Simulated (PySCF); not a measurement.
Method: B3LYP-D3(BJ)/def2-TZVP // PBE-D3(BJ)/def2-SVP (PySCF). Gas-phase values, no solvent. One relaxed conformer stands for a flexible species; it need not be the lowest. B3LYP has the VWN-RPA correlation part, as in Gaussian. 

Reference species: [Au(H2O)(F)] (neutral, multiplicity 1).

```
Quantity                                                         Value
------------------------------------------------------------  --------
mean distance from the central atom to its bonded neighbours   2.028 Å
HOMO                                                          -7.35 eV
coordination number                                                  2
LUMO                                                          -2.00 eV
```

After one change: the mean distance from the central atom to its bonded neighbours drops by 0.066 Å; the HOMO falls by 1.34 eV; the coordination number hardly moves; the LUMO falls by 1.30 eV.

**Question.** What was changed between the two runs? The new species is one of these.
(A) [Au(CNH)(H)]
(B) [Au(CO)(H)]
(C) [Au(CO)(CN)]
(D) [Au(CNH)(OH)]

**Answer.** C, [Au(CO)(CN)]
